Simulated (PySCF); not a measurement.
From a computed spectrum to the compound

A species of 5 atoms with charge 0 has these harmonic modes (PBE0, small Gaussian bases with core potentials, PySCF 2.14.0):

```
cm⁻¹  km/mol  symmetry
 -14       –        a2
  31    41.1        b1
  42    41.1        a1
 119     0.0        a1
 132    16.9        b2
 336     2.9        a1
 347   162.7        b2
2162    49.8        b2
2163    46.2        a1
```

**Question.** Which species is it, and in which structure?

**Answer.** Eu(NC)2 (singlet in the valence; each metal's 4f electrons, 7 of them, lie in its core potential, out of spins and levels):
```xyz
5

Eu    0.0000    0.0000   -0.0958
N     2.2924    0.0000    0.7806
C     2.7634    0.0000   -0.3007
N    -2.2924    0.0000    0.7806
C    -2.7634    0.0000   -0.3007
```
 Negative wavenumbers this small are taken as noise. An lcecp potential fixes the number of 4f electrons, so in runs with it no electron can move into or out of that shell.
 The answer isn't unique; the calculation gave this one.

The PySCF run behind this (5 atoms in its input) took 30 s of wall time on 2 threads of Arm Neoverse V2. The host was shared with other jobs.
